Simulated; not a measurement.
Species: C$_{5}$H$_{10}$N, net charge 0, doublet state. SMILES: [NH]C1CCCC1
Structure (B3LYP-D3(BJ)/def2-TZVP minimum search):
```xyz
16

C     -1.5866     0.3758     0.1232
C     -1.2011    -1.0802    -0.2538
C      0.3261    -1.0737    -0.4482
C      0.8119     0.1047     0.4260
C     -0.2682     1.1707     0.1329
N      2.1524     0.5258     0.1706
H     -2.0513     0.4024     1.1096
H     -2.3046     0.8072    -0.5746
H     -1.4771    -1.7660     0.5482
H     -1.7137    -1.4242    -1.1523
H      0.5820    -0.8605    -1.4906
H      0.8026    -2.0152    -0.1775
H      0.7373    -0.1878     1.4796
H     -0.2563     1.9837     0.8578
H     -0.0703     1.6027    -0.8529
H      2.1918     0.7931    -0.8214
```
Charge 0, spin multiplicity 2.

Wanted: atomisation energy, in kcal/mol. Set-up: spin-orbit terms left out; atomisation electronic, to ground-state atoms; UHF or UKS for open shells; non-relativistic; dispersion terms only where a functional's name holds one; 6-31G* and kin with 6d, 5d where marked; frozen cores in correlated levels. CBS marks a two-point X^-3 extrapolation of the correlation energy; Hartree-Fock from the larger set. [CCSD(T)-MP2]/basis is that difference in the basis named. Ab initio and DFT rows: single points at B3LYP-D3(BJ) geometries.

```json
[
 {"species": "[NH]C1CCCC1", "coefficient": "-1", "E at B3LYP/6-31G*, Eh": "-251.23806", "E at wB97M-V/def2-TZVPD, Eh": "-251.20183"},
 {"species": "C atom", "coefficient": "+5", "E at B3LYP/6-31G*, Eh": "-37.84628", "E at wB97M-V/def2-TZVPD, Eh": "-37.84643"},
 {"species": "H atom", "coefficient": "+10", "E at B3LYP/6-31G*, Eh": "-0.50027", "E at wB97M-V/def2-TZVPD, Eh": "-0.49411"},
 {"species": "N atom", "coefficient": "+1", "E at B3LYP/6-31G*, Eh": "-54.58449", "E at wB97M-V/def2-TZVPD, Eh": "-54.59266"}
]
```

Coupled cluster is a level with limits of its own, used here on species with T1 under 0.025 (0.045 for open shells) and stable references: RI-MP2/CBS(cc-pVTZ,cc-pVQZ)+[CCSD(T)-MP2]/cc-pVTZ. Value to compare with, RI-MP2/CBS(cc-pVTZ,cc-pVQZ)+[CCSD(T)-MP2]/cc-pVTZ: 1523.0 kcal/mol. 1 Eh = 627.5095 kcal/mol.

**Question.** Compute it at each level from the table, and compare with RI-MP2/CBS(cc-pVTZ,cc-pVQZ)+[CCSD(T)-MP2]/cc-pVTZ.

**Answer.** 
- B3LYP/6-31G*: the sum of coefficient times E is 2.41947 Eh, or 1518.24 kcal/mol. Result: 1518.2 kcal/mol. Its difference against RI-MP2/CBS(cc-pVTZ,cc-pVQZ)+[CCSD(T)-MP2]/cc-pVTZ is -4.8 kcal/mol.
- wB97M-V/def2-TZVPD: the sum of coefficient times E is 2.43592 Eh, or 1528.56 kcal/mol. Result: 1528.6 kcal/mol. Its difference against RI-MP2/CBS(cc-pVTZ,cc-pVQZ)+[CCSD(T)-MP2]/cc-pVTZ is 5.6 kcal/mol.
